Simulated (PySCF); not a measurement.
Isomers of C3H8SSi.

All values: PBE0/pcSseg-1 (PySCF) at GFN2-xTB geometries, gas phase, one conformer each.

**Question.** Rank by the highest IAO charge on any atom, lowest value first.
A. `[CH3:1][S:2][C@H:3]1[CH2:4][SiH2:5]1` with C1–S2–C3–C4 -150°
B. `[CH2:1]=[CH:2][CH2:3][SiH2:4][SH:5]` with C1–C2–C3–Si4 -102°, C2–C3–Si4–S5 59°, C3–Si4–S5–H -25°
C. `[CH2:1]=[CH:2][SiH2:3][S:4][CH3:5]` with C1–C2–Si3–S4 109°, C2–Si3–S4–C5 -59°
D. `[SiH3:1][S:2][CH:3]1[CH2:4][CH2:5]1` with Si1–S2–C3–C4 78°

**Answer.** D (+0.548 e), A (+0.611 e), C (+0.690 e), B (+0.707 e).

**Question.** Rank by the lowest Hirshfeld charge on any atom, highest value first.
A. `[CH3:1][S:2][C@H:3]1[CH2:4][SiH2:5]1` with C1–S2–C3–C4 -150°
B. `[SiH3:1][S:2][CH:3]1[CH2:4][CH2:5]1` with Si1–S2–C3–C4 78°
C. `[CH2:1]=[CH:2][SiH2:3][S:4][CH3:5]` with C1–C2–Si3–S4 109°, C2–Si3–S4–C5 -59°

**Answer.** B (-0.092 e), C (-0.136 e), A (-0.167 e).

**Question.** Rank by HOMO energy, lowest first.
A. `[CH2:1]=[CH:2][CH2:3][SiH2:4][SH:5]` with C1–C2–C3–Si4 -102°, C2–C3–Si4–S5 59°, C3–Si4–S5–H -25°
B. `[CH3:1][S:2][C@H:3]1[CH2:4][SiH2:5]1` with C1–S2–C3–C4 -150°
C. `[SiH3:1][S:2][CH:3]1[CH2:4][CH2:5]1` with Si1–S2–C3–C4 78°

**Answer.** A (-7.14 eV), C (-6.80 eV), B (-6.00 eV).

All values together:

```csv
SMILES,μ (D),HOMO (eV),LUMO (eV),lowest IAO charge (e),highest IAO charge (e),lowest Hirshfeld charge (e),highest Hirshfeld charge (e)
C=C[SiH2]SC,2.21,-6.72,-0.71,-0.499 (C),+0.690 (Si),-0.136 (C),+0.314 (Si)
CS[C@H]1C[SiH2]1,1.72,-6.00,0.07,-0.512 (C),+0.611 (Si),-0.167 (C),+0.295 (Si)
C=CC[SiH2]S,2.23,-7.14,-0.16,-0.540 (C),+0.707 (Si),-0.165 (S),+0.326 (Si)
[SiH3]SC1CC1,1.69,-6.80,0.33,-0.296 (C),+0.548 (Si),-0.092 (S/C),+0.293 (Si)
```

Conformers: `[CH2:1]=[CH:2][SiH2:3][S:4][CH3:5]` with C1–C2–Si3–S4 109°, C2–Si3–S4–C5 -59°; `[CH3:1][S:2][C@H:3]1[CH2:4][SiH2:5]1` with C1–S2–C3–C4 -150°; `[CH2:1]=[CH:2][CH2:3][SiH2:4][SH:5]` with C1–C2–C3–Si4 -102°, C2–C3–Si4–S5 59°, C3–Si4–S5–H -25°; `[SiH3:1][S:2][CH:3]1[CH2:4][CH2:5]1` with Si1–S2–C3–C4 78°.

Timing: 4 timed runs behind this (PBE0/pcSseg-1 NMR shielding; inputs of 13 atoms) took 12 to 57 s of wall time each, on one thread of various Arm Neoverse and Intel Xeon processors (where recorded). Some hosts were shared with other jobs, which can slow a run.
